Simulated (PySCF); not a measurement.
Inner-shell spinors of the heavy atoms in SMILES B[c-]12->[Rh+]345(<-[C-]#[O+])(<-[C-]#[O+])<-[cH]([cH]->3[cH]->41)[cH]->52, C$_{7}$H$_{6}$BO$_{2}$Rh

Geometry:
```tsv
atom	x (Å)	y (Å)	z (Å)
Rh1	-0.001	0.322	-0.846
C2	-0.006	-0.800	1.089
B3	-0.019	-2.264	0.667
C4	-1.139	0.091	1.034
C5	-0.694	1.451	1.058
C6	0.718	1.439	1.055
C7	1.140	0.072	1.030
H8	1.025	-2.854	0.508
H9	-1.073	-2.837	0.510
H10	-2.180	-0.232	1.025
H11	-1.329	2.335	1.058
H12	1.366	2.314	1.051
H13	2.176	-0.268	1.017
C14	1.320	0.312	-2.153
O15	2.141	0.301	-2.949
C16	-1.325	0.315	-2.150
O17	-2.148	0.304	-2.943
```

Calculated values (PySCF 2.14 with density-fitted X2C routines): core levels, PBE0/pcSseg-1 (x2c-TZVPall-2c with s functions decontracted on Rh), isolated molecule, finite nuclei, PBE0-D3(BJ)/def2-SVP geometry.

Spinor energies are not binding energies: they lack relaxation and carry the functional's self-interaction error, while the splittings of deep shells compare well with spectra.

Q: List the spinor energies −ε of Rh1 between 25 eV and 9 keV with their spin–orbit splittings (two-component X2C with spin–orbit coupling (screened-nuclear two-electron part)).

A: 
```csv
shell,−ε (eV),splitting (eV)
2s,3369.4,
2p1/2,3117.1,144.35
2p3/2,2972.7,
3s,612.5,
3p1/2,513.5,25.16
3p3/2,488.3,
3d3/2,313.3,4.87
3d5/2,308.5,
4s,88.81,
4p1/2,58.25,4.09
4p3/2,54.17,
```

The PySCF run behind this (17 atoms in its input) took 4.8 min (wall time) on one thread of AMD EPYC 9R45, with a peak memory of 2.2 GiB. The host was shared, so the time is rough.
